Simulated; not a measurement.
Values are calculated unless marked as measured or tabulated.
Ir4+, 73 electrons, occupied as [Xe] 4f14 5d5 (the NIST ground configuration).

Code: a radial shooting solver on a logarithmic mesh with Libxc functionals. Model: scalar-relativistic Kohn-Sham, Wu-Cohen GGA, spin-polarised, spherical densities, finite nucleus; open shells are filled with parallel spins first (spin-orbit coupling, left out, can overturn this in heavy ions); Fermi nuclear charge, rms radius 5.4032 fm.

Energy parts (hartree):
part                       energy
total                 -17819.3521
kinetic                19801.7736
electron-nucleus      -44085.0733
Hartree                 6807.4680
exchange-correlation    -343.5205

Orbitals (lengths in bohr, moments of r in powers of bohr):
orbital  occ.  eigenvalue (hartree)      <r^2>      <r>       <r^4>
1s up       1             -2798.142  0.0004197  0.01744   4.813e-07
1s down     1             -2798.142  0.0004197  0.01744   4.813e-07
2s up       1             -490.9636   0.006420  0.07363  0.00007127
2s down     1             -490.9499   0.006420  0.07363  0.00007127
2p up       3             -426.9367   0.005363  0.06624  0.00005701
2p down     3             -426.9255   0.005363  0.06624  0.00005701
3s up       1             -116.1584    0.04150   0.1905    0.002593
3s down     1             -116.1533    0.04150   0.1905    0.002593
3p up       3             -97.42635    0.04244   0.1913    0.002823
3p down     3             -97.42070    0.04244   0.1913    0.002822
3d up       5             -76.75668    0.03516   0.1733    0.002173
3d down     5             -76.74698    0.03516   0.1733    0.002173
4s up       1             -26.14117     0.2023   0.4234     0.05923
4s down     1             -26.12750     0.2023   0.4234     0.05921
4p up       3             -19.99366     0.2308   0.4506     0.07909
4p down     3             -19.98052     0.2307   0.4505     0.07897
4d up       5             -12.43217     0.2649   0.4785      0.1122
4d down     5             -12.41668     0.2645   0.4782      0.1115
4f up       7              -4.02915     0.3514   0.5356      0.2635
4f down     7              -4.00477     0.3458   0.5322      0.2517
5s up       1              -5.35960      1.065   0.9750       1.642
5s down     1              -5.25503      1.049   0.9677       1.593
5p up       3              -3.75995      1.410    1.119       2.951
5p down     3              -3.62917      1.387    1.109       2.869
5d up       5              -1.91534      2.490    1.476       9.879
5d down     0              -1.75975      2.516    1.480       10.30
6s up       0              -1.58853      5.561    2.235       43.58
6s down     0              -1.46629      5.799    2.283       47.55
6p up       0              -1.20290      7.835    2.651       86.69

The highest occupied level is 5d up at -52.119 eV. The electron density at the nucleus is 1.947e+06 e/bohr^3 (large components only).

Cost: the calculation behind this took 0.28 s on one thread (processor not recorded).
